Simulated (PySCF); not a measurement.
Species: `[SiH2]1[C@@H](OC)[C@@H]1C(=C)C`. The columns A, B, C and D hold Mulliken, IAO, Hirshfeld and ESP-fitted charges (e) of one PBE0/pcSseg-1 density (PySCF), in a shuffled order. Coordinates in Å (GFN2-xTB); the density's dipole moment is (-0.60, 0.07, 0.51) D.

| atom | x | y | z | A | B | C | D |
| --- | --- | --- | --- | --- | --- | --- | --- |
| C1 | -1.271 | -1.683 | -0.734 | -0.108 | -0.136 | -0.707 | -0.377 |
| C2 | -1.263 | -0.496 | -0.136 | -0.337 | +0.011 | +0.527 | +0.042 |
| C3 | -2.404 | -0.047 | 0.731 | -0.154 | -0.116 | -0.618 | -0.420 |
| C4 | -0.174 | 0.484 | -0.277 | -0.397 | -0.122 | -0.505 | -0.380 |
| Si5 | 0.534 | 1.019 | -1.966 | +0.562 | +0.307 | +0.245 | +0.645 |
| C6 | 1.278 | 0.033 | -0.547 | -0.045 | -0.049 | -0.250 | -0.152 |
| O7 | 2.265 | 0.677 | 0.209 | -0.494 | -0.142 | -0.224 | -0.380 |
| C8 | 2.336 | 0.214 | 1.537 | -0.025 | -0.042 | -0.127 | -0.200 |
| H9 | -2.087 | -2.373 | -0.603 | +0.098 | +0.038 | +0.217 | +0.143 |
| H10 | -0.468 | -2.012 | -1.371 | +0.098 | +0.035 | +0.213 | +0.135 |
| H11 | -3.202 | -0.785 | 0.740 | +0.111 | +0.045 | +0.172 | +0.146 |
| H12 | -2.803 | 0.898 | 0.362 | +0.127 | +0.044 | +0.153 | +0.149 |
| H13 | -2.065 | 0.112 | 1.755 | +0.126 | +0.043 | +0.161 | +0.146 |
| H14 | -0.223 | 1.279 | 0.462 | +0.132 | +0.041 | +0.246 | +0.153 |
| H15 | 0.957 | 2.397 | -2.107 | -0.055 | -0.055 | +0.006 | -0.087 |
| H16 | 0.063 | 0.284 | -3.124 | -0.060 | -0.057 | -0.001 | -0.094 |
| H17 | 1.426 | -1.046 | -0.597 | +0.121 | +0.034 | +0.201 | +0.130 |
| H18 | 1.382 | 0.342 | 2.060 | +0.092 | +0.034 | +0.096 | +0.121 |
| H19 | 3.105 | 0.802 | 2.035 | +0.119 | +0.050 | +0.104 | +0.156 |
| H20 | 2.610 | -0.849 | 1.567 | +0.090 | +0.037 | +0.090 | +0.124 |

Task: Which column most likely holds the ESP-fitted charges?

Result: C. Σ q r misses the density's dipole by 0.07 D (C), 0.98 D (B), 1.23 D (D), 1.39 D (A). Charges fitted to the outside potential are the only set here that is tied to the molecule's multipoles.

Task: And the Hirshfeld charges?

Result: B. The mean sizes are 0.072 e (B), 0.168 e (A), 0.209 e (D), 0.243 e (C), and Hirshfeld charges are commonly the smallest of these schemes.

As computed, A = Mulliken, B = Hirshfeld, C = ESP-fitted, D = IAO. Hydrogens on carbon: Mulliken +0.09 to +0.13, Hirshfeld +0.03 to +0.05, ESP-fitted +0.09 to +0.25, IAO +0.12 to +0.16 e.

The Mulliken scheme gives each basis function's population to the atom it is centred on and halves the overlap population of two atoms between them. The ESP scheme fits charges at the nuclei, held to the total charge, to the electrostatic potential on points at 1.4 to 2.0 times the van der Waals radii.

Isolated species at its GFN2-xTB geometry (one conformer only).

Conformer computed: `[CH2:1]=[C:2]([CH3:3])[C@@H:4]1[SiH2:5][C@H:6]1[O:7][CH3:8]`: C1–C2–C4–Si5 50°, Si5–C6–O7–C8 152°.

The PBE0/pcSseg-1 NMR shielding run behind this (20 atoms in its input) needed 1.8 min (wall time) on one thread of Intel Xeon at 2.5 GHz, with a peak memory of 0.92 GiB. The host was shared with other jobs.
